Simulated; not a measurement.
One change: `C[SiH2][GeH2][SH]` becomes `C[SiH2][GeH2][OH]`.

PBE0-D4/def2-TZVP geometries, multiplicity 1. Each molecule was computed in one conformer, which needn't be the lowest.

Scalar relativity is left out up to krypton.

```json
{"property": "HOMO–LUMO gap (B3LYP/def2-TZVPP) / eV", "`C[SiH2][GeH2][SH]`": "6.29"}
{"property": "HOMO–LUMO gap (PBE/def2-TZVPP) / eV", "`C[SiH2][GeH2][SH]`": "4.73"}
{"property": "LUMO energy (ωB97M-V/def2-TZVPP) / eV", "`C[SiH2][GeH2][SH]`": "1.48"}
{"property": "size of the dipole moment (B3LYP/def2-TZVPP) / D", "`C[SiH2][GeH2][SH]`": "1.66"}
{"property": "size of the dipole moment (PBE/def2-TZVPP) / D", "`C[SiH2][GeH2][SH]`": "1.58"}
{"property": "LUMO energy (PBE0/def2-TZVPP) / eV", "`C[SiH2][GeH2][SH]`": "-0.28"}
```

(1) Give the same properties after the change, and the shifts. (An estimate is asked.)

## Answers

(1) The calculation gave: 
```
                                        property  `C[SiH2][GeH2][OH]`  shift
           HOMO–LUMO gap (B3LYP/def2-TZVPP) / eV                 6.82   0.53
             HOMO–LUMO gap (PBE/def2-TZVPP) / eV                 5.13   0.40
           LUMO energy (ωB97M-V/def2-TZVPP) / eV                 1.47  -0.01
size of the dipole moment (B3LYP/def2-TZVPP) / D                 1.50  -0.16
  size of the dipole moment (PBE/def2-TZVPP) / D                 1.37  -0.21
              LUMO energy (PBE0/def2-TZVPP) / eV                -0.24   0.04
```

Dipoles are sizes alone; their direction can turn.

B3LYP here is the variant with VWN-RPA as its local correlation; programs differ in this.

Positive LUMOs are unbound, so they and the gaps depend on the basis.

Wall times of runs on species here (12 atoms): PBE0-D4/def2-TZVPP single point (2 runs), 5.5 to 11 s each; B97M-V/def2-TZVPP single point, 17 s; wB97M-V/def2-TZVPP single point (2 runs), 18 to 29 s each; PBE0-D4/def2-TZVP relaxation (2 runs), 46 s to 4 min each; PBE0-D4/def2-TZVP vibrational analysis, 5.6 min. They ran on 4 threads of Arm Neoverse V1 or Intel Xeon at 2.5 GHz. The hosts were shared, so the times are rough. The program was a development build.
